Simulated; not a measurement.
Species: Th0.5+. Configuration: [Rn] 7s2 6d(up 1, down 0.5) (fractional occupations, a model configuration).

Method: scalar-relativistic Kohn-Sham, PBE, spin-polarised, spherical densities, point nucleus; computed with a radial shooting solver on a logarithmic mesh with Libxc functionals.

Energy parts (hartree):
total: -26447.5302
kinetic: 30866.1094
electron-nucleus: -66722.7381
Hartree: 9862.4267
exchange-correlation: -453.3282

Orbitals (lengths in bohr, moments of r in powers of bohr; r(max) is where P^2 peaks; r(90%) holds 90 % of the orbital's charge):
orbital,occ.,eigenvalue (hartree),r(90%),r(max)
1s down,1,-4044.904,0.0260,0.008437
1s up,1,-4044.904,0.0260,0.008437
2s up,1,-750.1592,0.0924,0.04991
2s down,1,-750.1589,0.0924,0.04991
2p up,3,-627.4433,0.0897,0.04243
2p down,3,-627.4430,0.0897,0.04243
3s up,1,-188.1122,0.224,0.1411
3s down,1,-188.1121,0.224,0.1411
3p up,3,-153.8676,0.234,0.1434
3p down,3,-153.8675,0.234,0.1434
3d up,5,-123.2444,0.220,0.1171
3d down,5,-123.2442,0.220,0.1171
4s up,1,-47.39631,0.474,0.3148
4s down,1,-47.39608,0.474,0.3148
4p up,3,-36.20584,0.515,0.3356
4p down,3,-36.20563,0.515,0.3356
4d up,5,-24.62983,0.549,0.3390
4d down,5,-24.62957,0.549,0.3390
4f up,7,-12.23649,0.576,0.2963
4f down,7,-12.23621,0.576,0.2963
5s up,1,-10.54092,0.984,0.6596
5s down,1,-10.54008,0.984,0.6596
5p up,3,-7.13412,1.12,0.7327
5p down,3,-7.13336,1.12,0.7327
5d up,5,-3.47125,1.35,0.8340
5d down,5,-3.47058,1.35,0.8341
6s up,1,-1.81758,2.17,1.412
6s down,1,-1.81400,2.17,1.411
6p up,3,-0.98749,2.69,1.677
6p down,3,-0.98079,2.69,1.674
7s up,1,-0.26559,5.55,3.425
7s down,1,-0.25821,5.60,3.439
6d up,1,-0.23037,4.52,2.387
6d down,0.5,-0.22112,4.56,2.385

The highest occupied level is 6d down at -6.017 eV. Summed over all electrons, <r^2> = 98.36 bohr^2, which gives a Langevin (diamagnetic) susceptibility term of -77.9 x 10^-6 cm^3/mol.

Run time: the run behind this took 0.5 s (wall time) on one thread of Arm Neoverse N1. The host was shared with other jobs, which can slow a run.
